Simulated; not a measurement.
The curium ion Cm4+, 92 electrons, occupied as [Hg] 5f6.25 6p5.75 (fractional occupations, a model configuration).

Method: Dirac Kohn-Sham, XLYP, spin-unpolarised, spherical densities, finite nucleus; open shells are shared between the two j in proportion to 2j + 1; Fermi nuclear charge, rms radius 5.8153 fm; computed with a radial shooting solver on a logarithmic mesh with Libxc functionals.

Energy parts (hartree):
total: -31339.1872
kinetic: 39262.9980
electron-nucleus: -81552.0053
Hartree: 11469.4891
exchange-correlation: -519.6690

Orbitals (lengths in bohr, moments of r in powers of bohr; r(max) is where P^2 peaks):
1s1/2: occ. 2; eigenvalue (hartree) -4719.317; r(max) 0.007511; <1/r> 132.4; <r> 0.01281; <r^4> 1.560e-07; small-component weight 1.41e-01
2s1/2: occ. 2; eigenvalue (hartree) -897.2827; r(max) 0.04546; <1/r> 33.82; <r> 0.05290; <r^4> 0.00002069; small-component weight 3.35e-02
2p1/2: occ. 2; eigenvalue (hartree) -867.6997; r(max) 0.03201; <1/r> 33.83; <r> 0.04254; <r^4> 0.00001164; small-component weight 3.37e-02
2p3/2: occ. 4; eigenvalue (hartree) -693.4878; r(max) 0.04148; <1/r> 23.95; <r> 0.05333; <r^4> 0.00002368; small-component weight 2.79e-02
3s1/2: occ. 2; eigenvalue (hartree) -230.7921; r(max) 0.1286; <1/r> 12.25; <r> 0.1380; <r^4> 0.0007342; small-component weight 1.16e-02
3p1/2: occ. 2; eigenvalue (hartree) -217.0461; r(max) 0.1186; <1/r> 12.17; <r> 0.1292; <r^4> 0.0006161; small-component weight 1.15e-02
3p3/2: occ. 4; eigenvalue (hartree) -176.4591; r(max) 0.1373; <1/r> 9.547; <r> 0.1486; <r^4> 0.001032; small-component weight 9.85e-03
3d3/2: occ. 4; eigenvalue (hartree) -154.5843; r(max) 0.1052; <1/r> 9.451; <r> 0.1278; <r^4> 0.0006459; small-component weight 9.74e-03
3d5/2: occ. 6; eigenvalue (hartree) -146.5529; r(max) 0.1101; <1/r> 8.947; <r> 0.1334; <r^4> 0.0007467; small-component weight 9.33e-03
4s1/2: occ. 2; eigenvalue (hartree) -61.43250; r(max) 0.2855; <1/r> 5.256; <r> 0.2987; <r^4> 0.01458; small-component weight 4.27e-03
4p1/2: occ. 2; eigenvalue (hartree) -55.10466; r(max) 0.2809; <1/r> 5.150; <r> 0.2961; <r^4> 0.01465; small-component weight 4.17e-03
4p3/2: occ. 4; eigenvalue (hartree) -44.29528; r(max) 0.3167; <1/r> 4.251; <r> 0.3337; <r^4> 0.02327; small-component weight 3.52e-03
4d3/2: occ. 4; eigenvalue (hartree) -34.20847; r(max) 0.3037; <1/r> 4.075; <r> 0.3287; <r^4> 0.02379; small-component weight 3.30e-03
4d5/2: occ. 6; eigenvalue (hartree) -32.24973; r(max) 0.3138; <1/r> 3.898; <r> 0.3397; <r^4> 0.02695; small-component weight 3.15e-03
4f5/2: occ. 6; eigenvalue (hartree) -18.96837; r(max) 0.2642; <1/r> 3.647; <r> 0.3250; <r^4> 0.02666; small-component weight 2.81e-03
4f7/2: occ. 8; eigenvalue (hartree) -18.43945; r(max) 0.2685; <1/r> 3.581; <r> 0.3303; <r^4> 0.02830; small-component weight 2.75e-03
5s1/2: occ. 2; eigenvalue (hartree) -15.12613; r(max) 0.5864; <1/r> 2.365; <r> 0.6138; <r^4> 0.2482; small-component weight 1.43e-03
5p1/2: occ. 2; eigenvalue (hartree) -12.57783; r(max) 0.6004; <1/r> 2.256; <r> 0.6347; <r^4> 0.2912; small-component weight 1.34e-03
5p3/2: occ. 4; eigenvalue (hartree) -9.87914; r(max) 0.6728; <1/r> 1.917; <r> 0.7140; <r^4> 0.4662; small-component weight 1.10e-03
5d3/2: occ. 4; eigenvalue (hartree) -6.12567; r(max) 0.7184; <1/r> 1.699; <r> 0.7877; <r^4> 0.7430; small-component weight 8.98e-04
5d5/2: occ. 6; eigenvalue (hartree) -5.72107; r(max) 0.7415; <1/r> 1.631; <r> 0.8149; <r^4> 0.8525; small-component weight 8.47e-04
6s1/2: occ. 2; eigenvalue (hartree) -3.44457; r(max) 1.227; <1/r> 1.012; <r> 1.327; <r^4> 5.460; small-component weight 3.65e-04
6p1/2: occ. 1.91667; eigenvalue (hartree) -2.66664; r(max) 1.325; <1/r> 0.9095; <r> 1.459; <r^4> 8.228; small-component weight 3.01e-04
6p3/2: occ. 3.83333; eigenvalue (hartree) -2.18968; r(max) 1.511; <1/r> 0.7734; <r> 1.671; <r^4> 14.11; small-component weight 2.31e-04
5f5/2: occ. 2.67857; eigenvalue (hartree) -1.68941; r(max) 0.9021; <1/r> 1.150; <r> 1.143; <r^4> 4.582; small-component weight 4.50e-04
5f7/2: occ. 3.57143; eigenvalue (hartree) -1.63368; r(max) 0.9191; <1/r> 1.123; <r> 1.170; <r^4> 5.056; small-component weight 4.32e-04

The highest occupied level is 5f7/2 at -44.455 eV. The electron density at the nucleus is 8.676e+06 e/bohr^3. Summed over all electrons, <r^2> = 46.22 bohr^2, which gives a Langevin (diamagnetic) susceptibility term of -36.6 x 10^-6 cm^3/mol. The density falls to 0.001 e/bohr^3 at r = 3.32 bohr.

Time and hardware: the calculation behind this needed 0.28 s of wall time on one thread (processor not recorded).
